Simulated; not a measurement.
Mulliken charges of C2H3F3Ge (`C=[CH][Ge]([F])([F])[F]`) from PBE/def2-TZVPP (PBE0-D4/def2-TZVP geometry).

```tsv
atom	x (Å)	y (Å)	z (Å)	charge (e)
C1	0.265	-1.514	0.415	-0.142
C2	0.369	-0.224	0.706	-0.235
Ge3	-0.278	1.089	-0.511	0.967
F4	-0.951	0.355	-1.906	-0.311
F5	0.920	2.175	-1.076	-0.311
F6	-1.503	2.100	0.131	-0.311
H7	0.629	-2.275	1.099	0.115
H8	-0.182	-1.865	-0.509	0.112
H9	0.819	0.113	1.634	0.114
```

Question: By hand: the dipole of these point charges (1 e Å = 4.8032 D).

Answer: Σ q r = (0.229, -0.577, 0.423) e Å, of length 0.751 e Å = 3.61 D.

Question: How does the dipole of the full density compare? (Estimate.)

Answer: Computed: (0.240, -0.591, 0.444) e Å, 3.73 D; the point charges give 0.97 times that, at 1° from its direction.

Point charges leave out the atoms' own dipoles, such as those of lone pairs, and Mulliken's split depends on the basis, so the close match here is no proof of good charges.

Wall times of runs on this molecule (9 atoms): PBE0-D4/def2-TZVPP single point, 2.2 s; PBE0-D4/def2-TZVP relaxation, 22 s; PBE0-D4/def2-TZVP vibrational analysis, 2.1 min. They ran on 4 threads of Intel Xeon Platinum 8488C. The hosts were shared, and the program was a development build.
